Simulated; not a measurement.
An input meant for Si₃B⁻ (charge -1, singlet).

```yaml
crystal:
  periodic: [false, false, false]
  atoms:
    - {symbol: B, position_ang: [-0.087011, -0.694207, 0.341837]}
    - {symbol: Si, position_ang: [-1.830045, -0.056991, 0.004955]}
    - {symbol: Si, position_ang: [1.772593, -0.406708, 0.211818]}
    - {symbol: Si, position_ang: [0.144472, 1.157896, -0.558611]}
basis:
  gaussian: {orbitals: "6-31++G**", nuclear_model: gaussian}
total_charge: -1
hamiltonian: {xc: {name: B3LYP-D3}, dispersion: d4}
scf: {omitted_lower_state_checks: [starts]}
```

```sh
$ dft run in.yaml --threads 2 --pin off --events-out ev --progress --plain --max-ram 4352MiB
```

Question: Predict how the program answers.

Answer: The program refused the input. The method's name isn't one that the program takes here.
```
Error: YAML parse error: error: line 11 column 19: hamiltonian.xc: no functional is named "B3LYP-D3"; the names, which are not case-sensitive, are SVWN5, SPW92, PBE, PBE0, PBEsol, revPBE, revPBE0, RPBE, rPW86-PBE, HSE06, wPBEh, LC-wPBE, HISS, HF, BLYP, B3LYP, B3LYP5, BHLYP, CAM-B3LYP, r2SCAN, r2SCANh, r2SCAN0, r2SCAN50, B97, wB97, wB97X, wB97X-V, B97M-V, wB97M-V, B2PLYP, B2GP-PLYP, PBE0-DH, PBE-QIDH
 9 |   gaussian: {orbitals: "6-31++G**", nuclear_model: gaussian}
10 | total_charge: -1
11 | hamiltonian: {xc: {name: B3LYP-D3}, dispersion: d4}
12 | scf: {omitted_lower_state_checks: [starts]}
```

The run behind this (4 atoms in its input) lasted 0.05 s of wall time on 2 threads of Arm Neoverse V2. The host was shared, so the time is rough. The program was a development build.
